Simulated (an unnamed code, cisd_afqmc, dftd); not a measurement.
Reaction: C5H6S (SMILES Cc1cccs1) → C5H6S (SMILES s1cc(C)cc1)
Each species at its own B3LYP-D3(BJ)/def2-TZVP minimum (unnamed code).

Wanted: isomerisation energy (enthalpy at 298 K, B3LYP-D3(BJ) rigid-rotor harmonic-oscillator terms), in kJ/mol. Radicals and triplets start from unrestricted determinants; spin-orbit coupling is neglected. Correlated methods leave the cores frozen. Rows without X2C or -DK are non-relativistic. AFQMC is phaseless with a CISD trial state; ± is one standard error, without the phaseless bias. Outlying blocks are dropped, and bars are widened where a walk drifts. Over all cases where full CI ran beside it in this data, AFQMC minus full CI had a median of +0.1 mEh and passed +0.4 mEh in a tenth of the cases. CBS(X,Y): correlation extrapolated as X^-3, Hartree-Fock from the larger set. A bracket is a step between two methods taken in the basis named. Functionals run without relativity, which enters their misses. '+ core + X2C': CCSD(T) terms for core correlation (cc-pwCVTZ, 1s frozen past Ne) and scalar relativity (cc-pVTZ-DK). The restricted determinant of C5H6S (Cc1cccs1, singlet) is unstable towards broken spin symmetry in at least one set run. The restricted determinant of C5H6S (Cc1ccsc1, singlet) is unstable towards broken spin symmetry in at least one set run.

From measured enthalpies of formation at 298 K: -0.2 kcal/mol (CRC Handbook, as tabulated in the package chemicals). The calculations leave out spin-orbit terms.

| level | program | isomerisation energy (kJ/mol) | error against that value |
|---|---|---|---|
| PBE0-D3(BJ)/def2-TZVPD | unnamed code + dftd3 | -0.2 | 0.8 |
| PBE0/def2-TZVPD | unnamed code | -0.4 | 0.6 |
| r2SCANh-D4/def2-TZVPD | unnamed code + dftd4 | -0.3 | 0.7 |
| CAM-B3LYP-D4/def2-TZVPD | unnamed code + dftd4 | -0.4 | 0.6 |
| AFQMC/CISD/cc-pV(T+d)Z | cisd_afqmc | 1.5 ± 2.9 | 2.5 |
| CCSD(T)/CBS(cc-pV(T+d)Z,cc-pV(Q+d)Z) + [AFQMC/CISD - CCSD(T)]/cc-pV(T+d)Z + core + X2C | unnamed code + cisd_afqmc | 1.9 ± 2.9 | 2.9 |
